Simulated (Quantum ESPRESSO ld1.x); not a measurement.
Results of a calculation; reference values are marked as such.
All-electron atom: the curium ion Cm2+ in [Rn] 5f8.

Code: ld1.x of Quantum ESPRESSO 7.5. Model: scalar-relativistic Kohn-Sham, BLYP, spin-unpolarised, spherical densities, point nucleus.

Energy parts (eV):
| part | energy |
|---|---|
| total | -849714.8 |
| kinetic | 1020914.2 |
| electron-nucleus | -2169633.8 |
| Hartree | 312916.7 |
| exchange-correlation | -13911.9 |

Orbitals (lengths in bohr, moments of r in powers of bohr; <r^-3> diverges for s and p1/2; r(90%) holds 90 % of the orbital's charge):
| orbital | occ. | eigenvalue (eV) | <1/r> | <r^-3> | <r> | r(90%) |
|---|---|---|---|---|---|---|
| 1s | 2 | -129006 | 133.4 | - | 0.01277 | 0.0238 |
| 2s | 2 | -24531.2 | 31.43 | - | 0.05362 | 0.0840 |
| 2p | 6 | -20035.8 | 25.51 | 57130 | 0.05065 | 0.0830 |
| 3s | 2 | -6287.03 | 11.53 | - | 0.1385 | 0.204 |
| 3p | 6 | -5053.06 | 9.880 | 14090 | 0.1439 | 0.215 |
| 3d | 10 | -4058.88 | 9.118 | 1502 | 0.1312 | 0.203 |
| 4s | 2 | -1650.66 | 5.041 | - | 0.2986 | 0.427 |
| 4p | 6 | -1248.73 | 4.376 | 3790 | 0.3238 | 0.467 |
| 4d | 10 | -870.698 | 3.951 | 371.3 | 0.3351 | 0.495 |
| 4f | 14 | -478.774 | 3.613 | 84.52 | 0.3275 | 0.505 |
| 5s | 2 | -382.977 | 2.307 | - | 0.6128 | 0.864 |
| 5p | 6 | -256.136 | 1.973 | 942.2 | 0.6928 | 0.984 |
| 5d | 10 | -129.888 | 1.648 | 76.39 | 0.8064 | 1.17 |
| 5f | 8 | -16.6954 | 1.060 | 8.047 | 1.275 | 2.08 |
| 6s | 2 | -66.4273 | 0.9760 | - | 1.355 | 1.93 |
| 6p | 6 | -37.0156 | 0.7570 | 142.2 | 1.704 | 2.47 |

The highest occupied level is 5f at -16.695 eV. For comparison, the ionisation energy in NIST's Atomic Spectra Database is 20.1 eV (semi-empirical). In exact Kohn-Sham theory the highest level is minus the ionisation energy, but local and semilocal functionals leave it too shallow, through self-interaction and a potential that decays too fast; potentials with the right tail come closer. Summed over all electrons, <r^2> = 55.76 bohr^2, which gives a Langevin (diamagnetic) susceptibility term of -44.2 x 10^-6 cm^3/mol.

Run on one thread of a shared host, so times are rough (Intel(R) Xeon(R) Processor @ 2.60GHz): 0.88 s of CPU time, 0.93 s wall, 37 iterations on 2147 mesh points.

Beside tabulated values, note that spin-unpolarised runs miss the spin-polarisation part of the exchange energy of open shells, and scalar-relativistic runs lack spin-orbit coupling.
